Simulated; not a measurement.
Gas-phase electronic energies from the program, PBE0-D4/def2-TZVP geometries. CCSD(T)/CBS is the MP2 limit (def2-TZVPP, def2-QZVPP) plus CCSD(T) − MP2 in def2-TZVPP, frozen cores. This one scheme is used for every species. Functionals use def2-TZVPP. Each species was taken in one conformer, which may not be the lowest.

Consider the formal exchange of groups at the Si–N bond: `N[Si](O)(O)S` + `C=C` → `C=C[Si](O)(O)S` + NH₃.

`N[Si](O)(O)S`:

Cartesian coordinates in Å:
```
N -0.010 0.380 1.424
Si -0.011 -0.226 -0.162
O -1.441 0.320 -0.747
O 0.170 -1.851 -0.179
S 1.607 0.325 -1.443
H 0.800 0.295 2.015
H -0.561 1.193 1.646
H -1.551 0.261 -1.697
H -0.360 -2.335 0.457
H 1.358 1.639 -1.314
```

`C=C`:

```xyz
6

C    -0.395   -0.512   -0.136
C     0.396    0.512    0.136
H    -0.128   -1.527    0.139
H    -1.344   -0.380   -0.646
H     0.128    1.527   -0.139
H     1.344    0.380    0.646
```

`C=C[Si](O)(O)S`:

Cartesian coordinates in Å:
```
C 0.626 0.588 -1.957
C -0.036 0.867 -0.837
Si -0.183 -0.312 0.575
O 0.684 -1.627 0.125
O 0.321 0.374 1.982
S -2.189 -0.905 1.007
H 1.120 -0.368 -2.098
H 0.697 1.298 -2.777
H -0.523 1.836 -0.747
H 0.556 -2.422 0.645
H 1.153 0.849 1.946
H -2.227 -0.178 2.135
```

NH₃:

Z-matrix (Å, degrees):
```
N
H 1 1.013
H 1 1.013 2 107.1
H 1 1.013 2 107.1 3 -114.5
```

```tsv
level	ΔE (kJ/mol)
ωB97X-V	63.7
r2SCAN	64.5
MP2/def2-TZVPP	62.2
HF/def2-QZVPP	78.0
```

(1) What does CCSD(T)/CBS give? (An estimate is asked.)

Largest T1 diagnostic among the species: 0.012.

## Answers

(1) The calculation gave: +63.2 kJ/mol. The listed levels differ from it by 0.5, 1.3, -1.0, 14.8 kJ/mol.

The D4 term adds −4.3 kJ/mol with B3LYP and −2.7 kJ/mol with PBE0; it sums over pairs of atoms, weighted by their polarisabilities, and B3LYP, whose exchange is more repulsive, gets the larger term. In def2-TZVPP, CCSD(T) changes the Hartree–Fock value by −14.8 kJ/mol (the triples alone add −2.9 kJ/mol) and MP2 changes it by −15.1 kJ/mol.

CCSD(T)/CBS has its own doubt, a few kJ/mol and more with outer-core shells, so smaller differences from it don't rank the levels.

B3LYP here is the variant with VWN-RPA as its local correlation; programs differ in this.

Wall times of runs on species here (4 to 12 atoms): PBE0-D4/def2-TZVPP single point (4 runs), 0.46 to 3.4 s each on 2 to 4 threads, plus one NVIDIA H100 GPU for one of the runs; CCSD(T)/def2-TZVPP single point (4 runs), 1.6 s to 2.8 min each on 2 to 4 threads, plus one NVIDIA H100 GPU for one of the runs; PBE0-D4/def2-TZVP vibrational analysis (3 runs), 7.5 s to 2.6 min each on 2 to 4 threads; PBE0-D4/def2-TZVP relaxation (4 runs), 2.4 to 68 s each on 2 to 4 threads, plus one NVIDIA H100 GPU for one of the runs. They ran on AMD EPYC 7R13 or Arm Neoverse V1. The hosts and some GPUs were shared with other jobs. The program was a development build.
